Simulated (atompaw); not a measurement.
PBE PAW (atompaw) dataset for V, non-relativistic all-electron reference.

| Item | Value |
| --- | --- |
| Element | V (Z = 23) |
| Generator | atompaw 4.2.0.5 |
| Type | PAW |
| Functional | PBE |
| Relativity | non-relativistic |
| Frozen core | [Ar] |
| Valence charge | 5 |
| Reference configuration | 3d3 4s2 4p0 |
| Partial waves | 4s (bound): rc 3.00 bohr; 4s channel at 0.6 Ry: rc 3.00 bohr; 4p (bound, empty): rc 3.00 bohr; 4p channel at 0.25 Ry: rc 3.00 bohr; 3d (bound): rc 2.45 bohr; 3d channel at 4.05 Ry: rc 2.45 bohr |
| Local potential | ultrasoft scheme with l = 3 at 0.5 Ry, radius 2.95 bohr |
| Core correction | smooth core density matched at 1.65 bohr |
| Augmentation charge | besselshape compensation charge, radius 2.20 bohr; PAW radius 3.00 bohr; waves and projectors: custom rrkj vanderbiltortho |

All-electron outer shells of the reference configuration (PBE, non-relativistic, ld1.x):

```tsv
shell	level (eV)	outermost node (bohr)	outermost maximum (bohr)
3p	-43.90	0.35	0.85
3d	-5.35	–	0.88
4s	-4.65	1.18	2.79
4p	-1.46	1.30	3.68
```

Problem. Estimate the cutoffs (Ry, on a coarse ladder) from which the occupation-weighted sum of valence levels, in a spherical-Bessel basis at the reference potential, stays within 10 and 1 mRy of its value at 400 Ry.

Solution. 15 Ry and 18 Ry.

Problem. What does a ghost test show?

Solution. No extra level below or beside the all-electron valence levels (s, p, d, f tested).

Problem. Is the overlap operator S = 1 + Σ q|β⟩⟨β| positive definite (Bessel basis up to 400 Ry)?

Solution. Yes: its lowest eigenvalue is 0.41 (s channel).

Problem. Which valence shell sets the plane-wave cutoff?

Solution. 3d: its level needs 18 Ry to come within 1 mRy, against 6 Ry for 4s.

Timing: the atompaw run behind this took 0.48 s of wall time on one thread (processor not recorded).
